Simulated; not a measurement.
Consider the ligand exchange at a B–S bond: `CSB(O)CF` + HCl → `OB(Cl)CF` + CH₃SH.

Isolated molecules relaxed with PBE0-D4/def2-TZVP; ΔE leaves out vibrations. CCSD(T)/CBS is the MP2 limit (def2-TZVPP, def2-QZVPP) plus CCSD(T) − MP2 in def2-TZVPP, frozen cores. This one scheme is used for every species. Functionals use def2-TZVPP. B3LYP here is the variant with VWN-RPA as its local correlation; programs differ in this. One conformer a species, not always the lowest.

`CSB(O)CF`:

Cartesian coordinates in Å:
```
C -0.139 -0.066 1.910
S 0.522 -1.304 0.769
B 0.326 -0.550 -0.866
O 0.730 -1.222 -1.968
C -0.309 0.885 -1.044
F -0.366 1.284 -2.367
H -1.192 0.133 1.711
H -0.046 -0.483 2.912
H 0.432 0.861 1.862
H 1.108 -2.089 -1.795
H 0.264 1.638 -0.487
H -1.329 0.912 -0.638
```

HCl:

```xyz
2

Cl    0.391   -0.503    0.057
H    -0.391    0.503   -0.057
```

`OB(Cl)CF`:

Z-matrix (Å, degrees):
```
C
F 1 1.378
B 1 1.580 2 114.3
H 1 1.099 2 108.1 3 -122.5
H 1 1.099 2 108.1 3 122.5
Cl 3 1.749 1 121.0 2 0.3
O 3 1.349 1 121.4 2 -179.8
H 7 0.961 3 114.5 1 0.1
```

CH₃SH:

```xyz
6

C     0.393    0.282    0.087
S    -0.463   -1.252   -0.332
H     0.198    1.062   -0.648
H     1.458    0.049    0.072
H     0.127    0.628    1.085
H    -1.713   -0.769   -0.263
```

| level | ΔE (kJ/mol) | difference from CCSD(T)/CBS |
| --- | --- | --- |
| PBE-D4 | -10.0 | 2.1 |
| PBE0-D4 | -12.2 | -0.1 |
| ωB97X-V | -15.5 | -3.4 |
| B2PLYP | -17.5 | -5.4 |
| PBE | -14.3 | -2.2 |
| r2SCAN | -14.0 | -1.9 |
| PBE0 | -16.0 | -3.9 |
| B3LYP | -20.6 | -8.5 |
| HF/def2-TZVPP | -28.8 | -16.7 |
| MP2/def2-TZVPP | -12.2 | -0.1 |
| CCSD(T)/def2-TZVPP | -12.9 | -0.8 |
| MP2/def2-QZVPP | -11.8 | 0.3 |
| SCS-MP2/def2-QZVPP | -15.0 | -2.9 |
| HF/CBS(def2) | -29.2 | -17.1 |
| MP2/CBS(def2) | -11.4 | 0.7 |
| CCSD/CBS(def2) | -14.8 | -2.7 |
| CCSD(T)/CBS | -12.1 | 0 |

Largest T1 diagnostic among the species: 0.012.

The D4 term adds +6.6 kJ/mol with B3LYP and +3.9 kJ/mol with PBE0; it sums over pairs of atoms, weighted by their polarisabilities, and B3LYP, whose exchange is more repulsive, gets the larger term. In def2-TZVPP, CCSD(T) changes the Hartree–Fock value by +15.9 kJ/mol (the triples alone add +2.7 kJ/mol) and MP2 changes it by +16.6 kJ/mol.

CCSD(T)/CBS has its own doubt, a few kJ/mol and more with outer-core shells, so smaller differences from it don't rank the levels.

Wall times of runs on species here (2 to 12 atoms): PBE-D4/def2-TZVPP single point (4 runs), 0.25 to 3.5 s each; PBE0-D4/def2-TZVPP single point (4 runs), 0.2 to 4.4 s each; CCSD(T)/def2-QZVPP single point (2 runs), 0.95 to 14 s each; PBE0-D4/def2-TZVP vibrational analysis (3 runs), 1.5 s to 2 min each; MP2/def2-QZVPP single point (2 runs), 19 to 36 s each; CCSD(T)/def2-TZVPP single point (4 runs), 0.25 s to 7 min each. They ran on 2 to 4 threads of various Arm Neoverse and Intel Xeon processors (where recorded). Some hosts were shared, so the times are rough. The program was a development build.
